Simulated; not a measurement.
Kinetic energies: the exact non-interacting value of the Kohn-Sham orbitals and orbital-free approximations, in hartree. Species: Rh4+ [Kr] 4d5; Gd3+ [Xe] 4f7; Am+ [Rn] 5f7 7s1; Rb7+ [Ar] 3d10 4s2; Zn+ [Ar] 3d10 4s1. Method: non-relativistic Kohn-Sham, LDA (Slater exchange, Perdew-Wang correlation), spin-polarised, spherical densities, point nucleus; computed with a radial shooting solver on a logarithmic mesh with Libxc functionals. Every spin shell is full or empty, so the densities are truly spherical. Functionals are evaluated on that one density, not self-consistently.

| functional | Rh4+ | Gd3+ | Am+ | Rb7+ | Zn+ |
|---|---|---|---|---|---|
| exact | 4676.62 | 10811.0 | 27682.3 | 2920.41 | 1774.36 |
| Thomas-Fermi | 4421.3 | 10271 | 26477 | 2749.4 | 1661.5 |
| von Weizsacker | 2013.6 | 4137.3 | 9242.8 | 1349.2 | 874.52 |
| TF + vW | 6434.9 | 14409 | 35720 | 4098.6 | 2536.0 |
| TF + vW/9 | 4645.1 | 10731 | 27504 | 2899.3 | 1758.6 |
| LC94 | 4680.2 | 10810 | 27693 | 2921.4 | 1772.2 |
| APBEK | 4683.0 | 10814 | 27698 | 2923.6 | 1773.8 |
| Perdew 92 | 4645.5 | 10732 | 27506 | 2899.6 | 1758.8 |
| Thakkar | 4652.0 | 10731 | 27457 | 2906.1 | 1764.3 |
| PG1 | 5413.4 | 12277 | 30896 | 3422.0 | 2101.5 |
| Ernzerhof | 4659.1 | 10757 | 27557 | 2909.5 | 1765.5 |

Cost: 5 timed runs behind this took 0.18 to 0.37 s of wall time each (median 0.2 s), on one thread (processor not recorded).
